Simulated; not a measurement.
Cl2OTa (SMILES [O]=[Ta]([Cl])[Cl]), doublet, geometry from GFN2-xTB (such geometries of metal compounds can be far from the true shape) (the multiplicity is a formal guess) (core potentials on Ta). Base run: PBE/def2-SV(P).

The input:
Input:
```yaml
crystal:
  periodic: [false, false, false]
  atoms:
    - {symbol: Ta, position_ang: [-0.16574154, -0.14786871, -0.03004615]}
    - {symbol: O, position_ang: [-1.42197494, -1.26863555, -0.25778010]}
    - {symbol: Cl, position_ang: [-0.33742720, 1.93896960, -0.71580246]}
    - {symbol: Cl, position_ang: [1.71830554, -0.70699898, 0.96613244]}
basis:
  gaussian:
    orbitals: def2-SV_P_.json
hamiltonian:
  xc: pbe
magnetization: {spin_polarized: true, initial_magnetization: 1}
```
The basis file holds def2-SV(P) in the JSON format of the Basis Set Exchange.

Variants of this job, named by their change:

| change | ΔE vs base (kcal/mol) | <S^2> |
|---|---|---|
| base | 0.000 | 0.755 |
| charge = 0; multiplicity = 4 | 100.4 | 3.754 |
| charge = 2; multiplicity = 2 | 602.6 | 0.757 |
| charge = 1; multiplicity = 3 | 259.6 | 2.005 |
| reference = restricted open-shell | 0.341 | 0.750 |
| charge = 0; multiplicity = 6 | 250.4 | 8.755 |
| charge = 0; multiplicity = 6; reference = restricted open-shell | 251.6 | 8.750 |
| charge = 1; multiplicity = 1 | 206.5 | 0.000 |
| charge = 0; multiplicity = 4; reference = restricted open-shell | 101.2 | 3.750 |
| charge = -1; multiplicity = 1 | -34.12 | 0.000 |
| charge = 1; multiplicity = 3; reference = restricted open-shell | 260.3 | 2.000 |

All states are at the same geometry, so the differences are vertical. Another spin state of an ion may lie lower. Anions depend strongly on diffuse functions, and one that lies above the neutral species isn't bound at this level. A row whose <S^2> is well above S(S+1) is a mixture of spin states.
